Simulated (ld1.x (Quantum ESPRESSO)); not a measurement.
# Transferability test, TM potential for Cf

* Element: californium
* Generator: ld1.x (Quantum ESPRESSO) 7.5
* Type: norm-conserving Troullier–Martins (Kleinman–Bylander form)
* Functional: PBEsol
* Relativity: fully relativistic
* Frozen core: [Rn] 5f9
* Valence charge: 3
* Reference configuration: 6d1 7s2 7p0
* Partial waves: 7s (bound): rc 2.70 bohr; 7p (bound, empty): rc 3.55 bohr; 6d (bound): rc 3.15 bohr
* Local potential: the d channel
* Core correction: none

Open shells are filled in proportion to 2j + 1 (rel_dist='average').

Energies are relative to the spin-unpolarised reference configuration 6d1 7s2 7p0; without spin polarisation the order of configurations can differ from experiment. Not all tests gave a result: 3 of 7 tests not solved or not reliable. Left out of the table: 6d1 7s0 7p2 (solver errors, printed error -3.3 eV); 6d1 7s1 7p1 (pseudo-atom not self-consistent, printed error +115 meV); 6d1 7s0 7p1 (solver errors, printed error -868 meV). The d channel is local and has no spin–orbit splitting in the pseudo-atom. The frozen-core shift is the all-electron ΔE with the core orbitals held at their reference shape minus the fully relaxed ΔE.

```tsv
valence configuration	charge	ΔE all-electron (eV)	error AE − PS (meV)	frozen-core shift (meV)
6d1 7s1 7p0	+1	7.413	-18	n/a
6d1 7s0 7p0	+2	20.600	+24	+128
6d1 7s1.5 7p0	+0.5	3.020	-4.6	+2.6
```

Q: What are ΔE and the potential's error for 6d2 7s1 7p0?

A: ΔE = 2.914 eV all-electron; the error (AE − PS) is -3.1 meV.

ld1.x printed “convergence not achieved” for 3 of the counted tests; their residual had stalled under 1e-8, short of the target of 1e-14.

Note: ghost states, extra bound levels that the all-electron valence spectrum of the same l lacks: s at -11.4 eV, p3/2 at -0.37 eV. A true bound ghost makes a file unfit for plane-wave use. The potential misses its own reference levels by up to 0.4 eV.

Time and hardware: the calculation behind this took 23 s of wall time on one thread (processor not recorded).
